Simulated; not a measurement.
Cost and result for the atomization energy of `BC(F)BC` (12 atoms, 11 bonds).

```xyz
12

B     1.518    0.722   -0.535
C     0.254    0.059   -1.118
F     0.450   -0.611   -2.322
B    -0.516   -0.780   -0.045
C    -1.046   -0.163    1.279
H     2.587    0.533   -1.030
H     1.407    1.421    0.427
H    -0.436    0.912   -1.302
H    -0.680   -1.943   -0.280
H    -0.500   -0.624    2.114
H    -0.947    0.920    1.371
H    -2.091   -0.446    1.441
```

Charge 0, multiplicity 1. The geometry is a stationary point of PBE0-D4/def2-TZVP. It is one conformer, not always the lowest. Program: an electronic-structure code. All runs use 4 threads of an Arm Neoverse V1 on a shared host. Times are those of one run each, without the atoms' runs, and a repeat can differ threefold. Electronic energies, without spin–orbit coupling; frozen cores. CCSD(T)/CBS adds CCSD(T) − MP2 in def2-TZVPP to the MP2 limit, and its time is that of the two runs behind it. T1 = 0.012. B3LYP takes the VWN-RPA correlation (the form of Gaussian; ORCA's B3LYP/G).

CCSD(T)/CBS is a level of theory with its own doubt, some kJ/mol a heavy atom from the limit and from the frozen cores, so smaller differences don't rank the functionals.

```
                             level  functions  wall time  atomization (kcal/mol)  difference from CCSD(T)/CBS  per bond
                PBE0-D4/def2-TZVPP        253      2.9 s                  1082.3                         13.4       1.2
   PBE-D4/def2-TZVPP (with forces)        253      3.3 s                  1096.2                         27.3       2.5
 B3LYP-D4/def2-TZVPP (with forces)        253      4.6 s                  1079.4                         10.5       1.0
r2SCAN-D4/def2-TZVPP (with forces)        253      5.5 s                  1083.1                         14.2       1.3
                 B2PLYP/def2-TZVPP        253        8 s                  1067.3                         -1.6      -0.1
                ωB97X-V/def2-TZVPP        253        9 s                  1077.5                          8.6       0.8
  ωB97M-V/def2-TZVPP (with forces)        253       14 s                  1080.4                         11.5       1.0
                    MP2/def2-QZVPP        495       39 s                  1076.1                          7.2       0.7
                CCSD(T)/def2-TZVPP        253    2.9 min                  1046.9                        -22.0      -2.0
                 CCSD(T)/CBS(def2)          –    3.5 min                  1068.9                          0.0       0.0
```

From PBE to PBE0 (25 % exact exchange), in def2-TZVPP and without D4, the atomization energy moves by −13.1 kcal/mol: exact exchange takes away binding that semilocal exchange gives to molecules. In def2-TZVPP, CCSD(T) changes the Hartree–Fock value by +219.2 kcal/mol (the triples alone add +12.1 kcal/mol) and MP2 changes it by +235.5 kcal/mol; breaking electron pairs costs correlation energy, which Hartree–Fock lacks. The D4 term adds +7.2 kcal/mol with B3LYP and +3.8 kcal/mol with PBE0; it sums over pairs of atoms, weighted by their polarisabilities, and B3LYP, whose exchange is more repulsive, gets the larger term.
